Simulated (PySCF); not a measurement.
**How the method moves the HOMO and LUMO of `C#CC[S][AlH2]`**

C₃H₅AlS.
Z-matrix (Å and degrees, PBE0-D3(BJ)/def2-SVP geometry), rows numbered from 1:
```
C 
C   1  1.2211
C   2  1.4508  1  170.34
S   3  1.8451  2  105.57  1    -0.18
Al  4  2.2847  3   90.69  2     0.54
H   1  1.0777  2  172.00  3   177.91
H   3  1.1008  2  110.60  1  -119.98
H   3  1.1008  2  110.72  1   119.62
H   5  1.5896  4  117.50  3  -101.81
H   5  1.5896  4  117.17  3   101.71
```

Basis pcSseg-2 throughout (PySCF), one geometry. Isolated species at its PBE0-D3(BJ)/def2-SVP geometry (one conformer only).

How do the orbital energies, the gap and the dipole change with the method?

| method | kind | HOMO (eV) | LUMO (eV) | gap (eV) | μ (D) | SCF cycles |
| --- | --- | --- | --- | --- | --- | --- |
| BLYP | GGA | -5.39 | -2.18 | 3.21 | 3.19 | 16 |
| B97-D | GGA | -5.52 | -2.22 | 3.30 | 3.24 | 16 |
| PBE | GGA | -5.55 | -2.33 | 3.22 | 3.21 | 15 |
| OPBE | GGA | -5.56 | -2.21 | 3.35 | 3.23 | 16 |
| KT2 | GGA | -5.61 | -2.37 | 3.24 | 3.20 | 16 |
| KT3 | GGA | -5.63 | -2.30 | 3.33 | 3.19 | 15 |
| LDA | LDA | -5.64 | -2.56 | 3.08 | 3.18 | 15 |
| BP86 | GGA | -5.65 | -2.40 | 3.24 | 3.22 | 15 |
| B97-2 | global hybrid | -6.49 | -1.45 | 5.04 | 3.33 | 14 |
| B3LYP | global hybrid | -6.49 | -1.62 | 4.86 | 3.29 | 14 |
| PBE0 | global hybrid | -6.72 | -1.43 | 5.30 | 3.34 | 14 |
| mPW1PW91 | global hybrid | -6.75 | -1.43 | 5.31 | 3.34 | 14 |
| BHandHLYP | global hybrid | -7.77 | -0.45 | 7.31 | 3.43 | 13 |
| CAM-B3LYP | range-separated hybrid | -8.01 | -0.37 | 7.64 | 3.38 | 14 |
| wB97X-D | range-separated hybrid | -8.56 | 0.32 | 8.88 | 3.42 | 14 |
| LC-wPBE | range-separated hybrid | -9.38 | 0.73 | 10.11 | 3.47 | 14 |
| HF | Hartree–Fock | -9.44 | 1.68 | 11.12 | 3.66 | 12 |

The HOMO spans 4.06 eV, from BLYP down to HF, and the gap runs from 3.08 eV (LDA) to 11.12 eV (HF). Over the methods BLYP (0 %), B97-D (0 %), PBE (0 %), OPBE (0 %), KT2 (0 %), KT3 (0 %), LDA (0 %), BP86 (0 %), B97-2 (21 %), B3LYP (20 %), PBE0 (25 %), mPW1PW91 (25 %), BHandHLYP (50 %), HF (100 %), a straight line through the gap against the share of exact exchange rises by 0.79 eV for each 10 % (correlation coefficient 0.999). The dipole ranges from 3.18 D (LDA) to 3.66 D (HF). This basis has no diffuse functions.

Run times: 17 timed runs behind this (inputs of 10 atoms) took 16 to 42 s of wall time each (median 34 s), on one thread of AMD EPYC 7R43. Of these: HF/pcSseg-2 NMR shielding, 16 s; B97-2/pcSseg-2 NMR shielding, 21 s; wB97X-D/pcSseg-2 NMR shielding, 29 s; LDA/pcSseg-2 NMR shielding, 35 s; KT2/pcSseg-2 NMR shielding, 36 s; LC-wPBE/pcSseg-2 NMR shielding, 42 s. This isn't a like-for-like benchmark. The hosts were shared with other jobs, which can slow a run.
